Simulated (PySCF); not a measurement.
`[SiH2]1[Si@@H](C#C)[Si@@H](F)[SiH2]1`, C₂H₇FSi₄

Geometry:
```
atom   x (Å)   y (Å)   z (Å)
  C1   3.490   0.069   0.588
  C2   2.311   0.028   0.831
 Si3   0.484  -0.007   1.110
 Si4  -0.689  -1.696  -0.074
 Si5  -1.967  -0.043  -1.176
 Si6  -0.746   1.635  -0.068
  F7   0.221   2.405  -1.130
  H8   4.523   0.100   0.392
  H9   0.385   0.008   2.582
 H10   0.130  -2.573  -0.923
 H11  -1.436  -2.646   0.765
 H12  -1.960  -0.038  -2.644
 H13  -3.402  -0.051  -0.846
 H14  -1.346   2.809   0.568
```

Computed, not measured: TDDFT wB97X-D/aug-cc-pVDZ circular dichroism and optical rotation, one conformer, gas phase in PySCF. Geometry: GFN2-xTB.

Draw the ECD and absorption spectra from the lowest 8 states, each a Gaussian of half-width 0.3 eV at 1/e height.


| E (eV) | λ (nm) | Δε (L mol⁻¹ cm⁻¹) | ε (L mol⁻¹ cm⁻¹) |
| --- | --- | --- | --- |
| 3.57 | 347 | -0.11 | 8.96 |
| 3.67 | 337 | -0.30 | 24.4 |
| 3.77 | 328 | -0.64 | 53 |
| 3.87 | 320 | -1.12 | 92.4 |
| 3.97 | 312 | -1.56 | 129 |
| 4.07 | 304 | -1.75 | 144 |
| 4.17 | 297 | -1.55 | 129 |
| 4.27 | 290 | -1.07 | 93.9 |
| 4.37 | 283 | -0.45 | 58.9 |
| 4.47 | 277 | +0.23 | 42.9 |
| 4.57 | 271 | +1.06 | 56.6 |
| 4.67 | 265 | +1.98 | 102 |
| 4.77 | 260 | +2.66 | 167 |
| 4.87 | 254 | +2.67 | 228 |
| 4.97 | 249 | +1.91 | 256 |
| 5.07 | 244 | +0.89 | 253 |
| 5.17 | 240 | +0.33 | 290 |
| 5.27 | 235 | +0.82 | 552 |
| 5.37 | 231 | +2.72 | 1370 |
| 5.47 | 226 | +6.19 | 3100 |
| 5.57 | 222 | +10.73 | 5810 |
| 5.67 | 218 | +14.83 | 8900 |
| 5.77 | 215 | +16.24 | 11300 |
| 5.87 | 211 | +13.06 | 12500 |
| 5.97 | 208 | +4.68 | 12800 |
| 6.07 | 204 | -7.52 | 13500 |

Δε uses R in velocity form, ε uses f in length form. Only the states computed contribute, so the short-wavelength end is incomplete.

The PySCF run behind this (14 atoms in its input) took 3.3 min of wall time on one thread of Arm Neoverse N1, with a peak memory of 1.1 GiB. The host was shared with other jobs, which can slow a run.
